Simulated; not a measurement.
`OBCCO` + `N=CO` → `N=C(O)CCO` + `BO`  (formal exchange of groups at a C–B bond)

Isolated molecules relaxed with PBE0-D4/def2-TZVP; ΔE leaves out vibrations. CCSD(T)/CBS adds triple-zeta CCSD(T) − MP2 to the extrapolated MP2 energy (def2 sets, frozen cores). This one scheme is used for every species. Functionals use def2-TZVPP. B3LYP here is the variant with VWN-RPA as its local correlation; programs differ in this. One conformer a species, not always the lowest.

```json
{"level": "ωB97X-V", "ΔE (kJ/mol)": "15.7"}
{"level": "ωB97M-V", "ΔE (kJ/mol)": "17.5"}
{"level": "r2SCAN", "ΔE (kJ/mol)": "19.5"}
{"level": "B3LYP", "ΔE (kJ/mol)": "23.7"}
{"level": "HF/def2-TZVPP", "ΔE (kJ/mol)": "21.2"}
{"level": "SCS-MP2/def2-TZVPP", "ΔE (kJ/mol)": "15.3"}
{"level": "SCS-MP2/def2-QZVPP", "ΔE (kJ/mol)": "16.7"}
{"level": "CCSD/CBS(def2)", "ΔE (kJ/mol)": "19.2"}
```

(1) What does CCSD(T)/CBS give? (An estimate is asked.)

Largest T1 diagnostic among the species: 0.014.

## Answers

(1) The program gave: +17.1 kJ/mol. The listed levels differ from it by -1.4, 0.4, 2.4, 6.6, 4.1, -1.8, -0.4, 2.1 kJ/mol.

The D4 term adds −6.0 kJ/mol with B3LYP and −3.2 kJ/mol with PBE0; it sums over pairs of atoms, weighted by their polarisabilities, and B3LYP, whose exchange is more repulsive, gets the larger term. In def2-TZVPP, CCSD(T) changes the Hartree–Fock value by −6.0 kJ/mol (the triples alone add −2.1 kJ/mol) and MP2 changes it by −7.0 kJ/mol.

CCSD(T)/CBS has its own doubt, a few kJ/mol and more with outer-core shells, so smaller differences from it don't rank the levels.

Wall-clock times of runs on species here (5 to 13 atoms): PBE0-D4/def2-TZVPP single point (4 runs), 0.65 to 3.3 s each on 2 to 4 threads; wB97M-V/def2-TZVPP single point (4 runs), 2.7 to 13 s each on 2 to 4 threads; PBE0-D4/def2-TZVP vibrational analysis (2 runs), 13 to 23 s each on 2 threads; CCSD(T)/def2-QZVPP single point (2 runs), 37 s to 9.2 min each on 2 threads. They ran on Arm Neoverse V1 or Arm Neoverse V2 (where recorded). Some hosts were shared with other jobs. The program was a development build.
